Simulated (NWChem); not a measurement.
Species: AlH₃OF₂; SMILES of its parts O.[F][AlH][F]

```xyz
7

Al    -0.3391    -0.4929     0.0000
H     -0.4971    -2.0658     0.0000
F     -0.6192     0.3787     1.4288
F     -0.6192     0.3787    -1.4288
O      1.5969     0.0468     0.0000
H      1.6380     0.6412     0.7815
H      1.6380     0.6412    -0.7815
```
Atoms are numbered in this order, from 1.

Program: NWChem. Structure relaxed at the PBE-D3(BJ)/def2-SVP level. Level M06-2X/def2-SVP: energy and gradient on several grids; changes count from the extra-fine grid, which is no exact limit either.

| grid | size of the energy change (μHa) | largest change of a gradient component (μHa/bohr) |
|---|---|---|
| xcoarse | 8000 | 2000 |
| coarse | 800 | 300 |
| medium | 60 | 100 |
| fine | < 10 | 50 |
| xfine | < 10 | < 30 |
